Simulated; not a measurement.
Reactions of `[SiH3][SiH]1NCS1`.

Computed with an electronic-structure code on PBE0-D4/def2-TZVP structures; ΔE is electronic, products minus reactants. CCSD(T)/CBS is the MP2 limit (def2-TZVPP, def2-QZVPP) plus CCSD(T) − MP2 in def2-TZVPP, frozen cores. DFT in def2-TZVPP. Elements past krypton have def2 core potentials. For As, Sn outer-core shells are correlated without core-valence functions, which leaves a few kJ/mol of doubt a bond. Scalar relativity is left out up to krypton. Each species was taken in one conformer, which may not be the lowest.

| reaction | r2SCAN-D4 (kcal/mol) | PBE0-D4 (kcal/mol) | CCSD(T)/CBS(def2) (kcal/mol) |
| --- | --- | --- | --- |
| `[SiH3][SiH]1NCS1` + `CC(N)S` → `CC(S)N[SiH3]` + `C1N[SiH2]S1` | -12.2 | -10.2 | -13.3 |
| `[SiH3][SiH]1NCS1` + `[NH2][SnH2][OH]` → `[OH][SnH2][NH][SiH3]` + `C1N[SiH2]S1` | -13.7 | -12.0 | -16.0 |
| `[SiH3][SiH]1NCS1` + `CO[AsH2]` → `CO[AsH][SiH3]` + `C1N[SiH2]S1` | -3.4 | -2.7 | -4.2 |
| `[SiH3][SiH]1NCS1` + `O[SiH](O)S` → `O[SiH](O)S[SiH3]` + `C1N[SiH2]S1` | -14.9 | -13.8 | -15.8 |
| `[SiH3][SiH]1NCS1` + `[CH3][Al]([OH])[OH]` → `[CH3][Al]([OH])[SiH3]` + `O[SiH]1NCS1` | 0.7 | 0.3 | 1.0 |
| `[SiH3][SiH]1NCS1` + `[OH][Sn]([OH])([F])[F]` → `[OH][Sn]([F])([F])[SiH3]` + `O[SiH]1NCS1` | -38.7 | -38.1 | -38.4 |
| `[SiH3][SiH]1NCS1` + `O[SiH2]S` → `[SiH3]O[SiH2]S` + `C1N[SiH2]S1` | -22.8 | -20.3 | -25.0 |
| `[SiH3][SiH]1NCS1` + `[NH2][SnH3]` → `[SiH3][NH][SnH3]` + `C1N[SiH2]S1` | -11.9 | -10.3 | -14.5 |

Largest T1 diagnostic: 0.015, for `[OH][Sn]([OH])([F])[F]`.

Wall times of runs on species here (7 to 14 atoms): PBE0-D4/def2-TZVPP single point (19 runs), 1.4 to 8 s each; PBE0-D4/def2-TZVP vibrational analysis (15 runs), 56 s to 13 min each. They ran on 2 to 4 threads of various AMD EPYC, Arm Neoverse and Intel Xeon processors (where recorded). Some hosts were shared with other jobs. The program was a development build.
